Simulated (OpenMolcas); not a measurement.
# Rn4+: effect of the basis set

```yaml
Program: OpenMolcas
Method: CASSCF
Active_space: 4 electrons in 4 orbitals (6s 6p)
State_averaging: 2S+1 = 3 even, 6 roots; 2S+1 = 1 even, 11 roots; 2S+1 = 5 odd, 1 root; 2S+1 = 3 odd, 9 roots; 2S+1 = 1 odd, 8 roots
Spin-orbit_coupling: state interaction with AMFI integrals over the reference wave functions, term energies averaged over their components
```

A. ANO-R1 [7s6p4d2f], X2C, finite nucleus; cost of the order of 27 core-seconds
B. ANO-RCC-VDZP [7s6p4d2f1g], DKH2, point nucleus; cost about 11 core-seconds
C. ANO-R2 [8s7p5d3f1g], X2C, finite nucleus; cost roughly 19 core-seconds
D. ANO-RCC-VTZP [8s7p5d3f2g], DKH2, point nucleus; cost of the order of 15 core-seconds
E. ANO-RCC-VQZP [9s8p6d4f3g], DKH2, point nucleus; cost roughly 50 core-seconds
F. ANO-R3 [9s8p6d3f3g2h], X2C, finite nucleus; cost of the order of 40 core-seconds

Energies in cm⁻¹ above 6s² 6p² ³P₀.

```
             Level       A       B       C       D       E       F
       6s² 6p² ³P₀     0.0     0.0     0.0     0.0     0.0     0.0
       6s² 6p² ³P₁   33183   34293   28680   28543   28746   28602
       6s² 6p² ¹S₀   91704   93758   83702   83446   83833   83523
6s 6p³ ⁵S°₂ [74 %]  126326  129033  123655  123219  123385  123680
6s 6p³ ³D°₁ [59 %]  159871  161826  157853  157587  157610  157940
6s 6p³ ³D°₂ [63 %]  168370  171159  163916  163538  163678  163936
       6s 6p³ ³D°₃  180539  183442  175027  174642  174869  175078
       6s 6p³ ³P°₀  192621  195362  187461  187103  187318  187514
6s 6p³ ³P°₁ [61 %]  198520  201297  192495  192140  192377  192558
6s 6p³ ³S°₁ [53 %]  217828  219420  212201  212085  212180  212424
6s 6p³ ¹P°₁ [55 %]  261249  263663  251141  250916  251314  251364
```

Among A to F the level of the table that moves most is 6s 6p³ ¹P°₁ [55 %], by 13000 cm-1 (lowest in D, highest in B).

Terms of s pⁿ other than that of highest spin mix with s² pⁿ⁻² d, which this space lacks; all of them can be thousands of cm-1 off, and some have no real level of that name. Spin-orbit splittings of 6p shells tend to come out small when the coupling is added on scalar orbitals. The basis is small and was not contracted for so high a charge (holds for A; B). Levels of configurations outside the active space are missing. Levels that lie high or do not pair safely by name in every column are left out.

A share in square brackets marks a mixed level and gives the weight of the term that names it, the lowest over the columns. ° marks odd parity.
